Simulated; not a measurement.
Initial-state core-level shifts of the astatine ion At3+ when its valence configuration changes from [Hg] 6p2. Method: scalar-relativistic Kohn-Sham, BLYP, spin-unpolarised, spherical densities, finite nucleus; Fermi nuclear charge, rms radius 5.5391 fm; computed with a radial shooting solver on a logarithmic mesh with Libxc functionals. Shifts are changes of the shell-averaged eigenvalues in eV (positive: less bound); the change of the density at the nucleus, which sets a Mossbauer isomer shift, is in e/bohr^3, on a base of 3.809e+06.

| valence | 1s | 2p | 3s | 5p | density at nucleus |
|---|---|---|---|---|---|
| [Xe] 4f14 5d10 6s1 6p3 | -1.806 | -1.772 | -1.793 | -1.718 | -522.9 |
| [Xe] 4f14 5d10 6s1.5 6p2.5 | -0.908 | -0.891 | -0.901 | -0.864 | -258.9 |
| [Xe] 4f13 5d10 6s2 6p3 | -23.820 | -25.380 | -27.890 | -10.122 | +398.9 |
| [Xe] 4f14 5d9.5 6s2 6p2.5 | -3.695 | -3.821 | -3.737 | -3.093 | +56.3 |
| [Xe] 4f13 5d9.5 6s2 6p3.5 | -27.619 | -29.320 | -31.732 | -13.231 | +457.8 |
| [Xe] 4f14 5d8.5 6s2 6p3.5 | -11.139 | -11.536 | -11.266 | -9.228 | +171.0 |
| [Xe] 4f14 5d9.5 6s1.5 6p3 | -4.590 | -4.700 | -4.626 | -3.941 | -211.6 |
| [Xe] 4f14 5d9 6s2 6p3 | -7.408 | -7.666 | -7.493 | -6.169 | +113.3 |

Timing: 9 timed runs behind this took 0.16 to 0.17 s of wall time each (median 0.16 s), on one thread (processor not recorded).
